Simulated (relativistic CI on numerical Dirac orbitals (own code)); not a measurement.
## Calculated levels, Cf XIII

Computed by Dirac-Coulomb-Breit CI, separate exchange-only KLI orbitals for each configuration, model QED (radiative potential, 1s self-energy scaled to tabulated hydrogen-like ionisation energies), unscaled Slater integrals (own radial code, finite nucleus).

CI space (outside the closed core [Xe] 4f14 5d10): 5f4 6s2 6p2, 5f3 6s 6p4. The list is cut by size and lacks configurations that can hold low levels.

| No. | Configuration | Term | J | E (cm⁻¹) | % | Landé g |
| --- | --- | --- | --- | --- | --- | --- |
| 1 | 5f4(5I) 6p2(1S) | 5I | 4 | 0.0 | 39 | 0.653 |
| 2 | 5f4(5I) 6p2(1S) | 5I | 5 | 13109.8 | 33 | 0.912 |
| 3 | 5f4(3F) 6p2(1S) | 3F | 2 | 17650.2 | 18 | 0.887 |
| 4 | 5f4(5I) 6p2(1S) | 5I | 6 | 22829.9 | 23 | 1.038 |
| 5 | 5f4(5F) 6p2(1S) | 5F | 1 | 26215.1 | 43 | 0.109 |
| 6 | 5f4(3G) 6p2(1S) | 3G | 4 | 26714.5 | 15 | 1.012 |
| 7 | 5f4(5I) 6p2(1S) | 5I | 7 | 28947.5 | 17 | 1.078 |
| 8 | 5f4(5F) 6p2(1S) | 5F | 3 | 30986.7 | 20 | 1.101 |
| 9 | 5f4(5G) 6p2(1S) | 5G | 2 | 31635.9 | 28 | 0.644 |
| 10 | 5f4(3K) 6p2(1S) | 3K | 8 | 33095.5 | 19 | 1.085 |
| 11 | 5f4(5G) 6p2(1S) | 5G | 3 | 33176.1 | 27 | 0.965 |
| 12 | 5f4(5S) 6p2(3P) | 7P | 2 | 34831.8 | 18 | 1.602 |
| 13 | 5f4(3K) 6p2(1S) | 3K | 6 | 39996.7 | 31 | 0.908 |
| 14 | 5f4(3G) 6p2(1S) | 3G | 5 | 40302.8 | 17 | 1.175 |
| 15 | 5f4(3L) 6p2(1S) | 3L | 7 | 43093.2 | 22 | 1.006 |
| 16 | 5f4(5F) 6p2(1S) | 5F | 4 | 43195.4 | 20 | 1.250 |
| 17 | 5f4(3P) 6p2(3P) | 5D | 0 | 44210.6 | 47 |  |
| 18 | 5f4(3M) 6p2(1S) | 3M | 8 | 46651.0 | 19 | 1.065 |
| 19 | 5f4(5G) 6p2(1S) | 5G | 4 | 49209.9 | 17 | 1.017 |
| 20 | 5f4(5F) 6p2(1S) | 5F | 2 | 50831.1 | 17 | 1.145 |
| 21 | 5f4(3G) 6p2(1S) | 3G | 3 | 51353.7 | 24 | 0.892 |
| 22 | 5f4(5F) 6p2(1S) | 5F | 5 | 52538.0 | 20 | 1.291 |
| 23 | 5f4(5D) 6p2(1S) | 5D | 1 | 53771.7 | 40 | 1.424 |
| 24 | 5f4(1D) 6p2(3P) | 3F | 2 | 54611.7 | 26 | 1.108 |
| 25 | 5f4(3I) 6p2(1S) | 3I | 5 | 54940.5 | 27 | 0.973 |
| 26 | 5f4(3P) 6p2(3P) | 5D | 1 | 55052.5 | 26 | 1.122 |
| 27 | 5f4(3F) 6p2(1S) | 3F | 4 | 55952.0 | 19 | 1.189 |
| 28 | 5f4(5D) 6p2(1S) | 5D | 3 | 57328.2 | 16 | 1.284 |
| 29 | 5f4(5G) 6p2(1S) | 5G | 6 | 58079.7 | 28 | 1.238 |
| 30 | 5f4(3M) 6p2(1S) | 3M | 9 | 58482.0 | 24 | 1.044 |
| 31 | 5f4(3L) 6p2(1S) | 3L | 8 | 58637.9 | 26 | 1.008 |
| 32 | 5f4(3H) 6p2(1S) | 3H | 5 | 58804.5 | 18 | 1.100 |
| 33 | 5f4(3P) 6p2(3P) | 5D | 0 | 59808.8 | 45 |  |
| 34 | 5f4(3F) 6p2(1S) | 3F | 2 | 60927.3 | 24 | 0.827 |
| 35 | 5f4(3F) 6p2(1S) | 3F | 4 | 60953.4 | 22 | 1.126 |
| 36 | 5f4(3I) 6p2(1S) | 3I | 6 | 62541.4 | 22 | 1.058 |
| 37 | 5f4(5D) 6p2(1S) | 5D | 2 | 62560.9 | 24 | 1.339 |
| 38 | 5f4(3K) 6p2(1S) | 3K | 7 | 64067.9 | 17 | 1.006 |
| 39 | 5f4(3I) 6p2(1S) | 3I | 7 | 66577.7 | 27 | 1.075 |
| 40 | 5f4(3M) 6p2(1S) | 3M | 8 | 67235.7 | 17 | 1.063 |
| 41 | 5f4(5D) 6p2(1S) | 5D | 3 | 68454.6 | 17 | 1.272 |
| 42 | 5f4(3H) 6p2(1S) | 3H | 6 | 68463.5 | 28 | 1.115 |
| 43 | 5f4(3G) 6p2(1S) | 3G | 4 | 69385.9 | 18 | 1.070 |
| 44 | 5f4(3M) 6p2(1S) | 3M | 10 | 69792.8 | 33 | 1.076 |
| 45 | 5f4(3K) 6p2(1S) | 3K | 6 | 72407.6 | 24 | 1.016 |
| 46 | 5f4(3H) 6p2(1S) | 3H | 4 | 72610.9 | 17 | 1.136 |
| 47 | 5f4(3F) 6p2(1S) | 3F | 3 | 73521.1 | 21 | 1.047 |
| 48 | 5f4(3H) 6p2(1S) | 3H | 5 | 74768.9 | 18 | 1.070 |
| 49 | 5f4(3H) 6p2(1S) | 3H | 5 | 75823.1 | 18 | 1.066 |
| 50 | 5f4(3H) 6p2(1S) | 3H | 4 | 76140.9 | 29 | 0.937 |
| 51 | 5f4(3F) 6p2(1S) | 3F | 2 | 76529.1 | 21 | 1.135 |
| 52 | 5f4(3D) 6p2(1S) | 3D | 1 | 76977.6 | 26 | 0.813 |
| 53 | 5f4(3L) 6p2(1S) | 3L | 9 | 78422.7 | 28 | 1.079 |
| 54 | 5f4(3F) 6p2(1S) | 3F | 3 | 78722.5 | 20 | 1.132 |
| 55 | 5f4(3G) 6p2(1S) | 3G | 3 | 79555.2 | 25 | 0.998 |
| 56 | 5f4(3H) 6p2(1S) | 3H | 6 | 81765.7 | 20 | 1.053 |
| 57 | 5f4(3G) 6p2(1S) | 3G | 4 | 82572.9 | 23 | 1.024 |
| 58 | 5f4(3P) 6p2(1S) | 3P | 0 | 82748.8 | 40 |  |
| 59 | 5f4(3F) 6p2(1S) | 3F | 2 | 82948.8 | 34 | 0.877 |
| 60 | 5f4(3K) 6p2(1S) | 3K | 8 | 84396.7 | 30 | 1.065 |
| 61 | 5f4(3G) 6p2(1S) | 3G | 5 | 84574.0 | 21 | 1.089 |
| 62 | 5f4(3K) 6p2(1S) | 3K | 7 | 84956.9 | 25 | 1.050 |
| 63 | 5f4(1G) 6p2(3P) | 3H | 4 | 85300.7 | 22 | 1.034 |
| 64 | 5f4(3I) 6p2(1S) | 3I | 5 | 85490.5 | 20 | 1.011 |
| 65 | 5f4 6s2 6p2 | 3I | 7 | 88513.9 | 25 | 1.047 |
| 66 | 5f4(3H) 6p2(1S) | 3H | 6 | 88613.1 | 23 | 1.074 |
| 67 | 5f4(1D) 6p2(3P) | 3F | 2 | 90083.3 | 27 | 1.032 |
| 68 | 5f4(3F) 6p2(1S) | 3F | 3 | 90867.8 | 24 | 1.112 |
| 69 | 5f4(3F) 6p2(1S) | 3F | 4 | 90901.5 | 18 | 1.163 |
| 70 | 5f4(3K) 6p2(1S) | 3K | 8 | 91794.8 | 21 | 1.057 |

Energies count from the lowest computed level. Percentages are summed over parent terms; the parents shown are those of the largest component, closed shells are left out there.

The mean weight of the leading LS term, summed over parents, in these 70 levels is 24 %, and that of the leading jj configuration (from the same eigenvectors) 68 %, so jj coupling describes them better and the LS labels are nominal.

At this charge energies of transitions that change n are usually good to better than 1 %, and those within a shell (Δn = 0) to a few per cent. Terms inside the open d or f shell come out 10 to 20 % too wide with unscaled integrals. Levels and lines within the n = 5 or 6 shells can be off by up to 10 % or somewhat more, and those that change n by about 2 %, since core polarisation is missing.

LS names give the leading component of a level, which can be under half, so a name can repeat, a term be missing and a line seem to break the LS rules.

Timing: the run behind this needed 1.8 s (wall time) on one thread (processor not recorded).
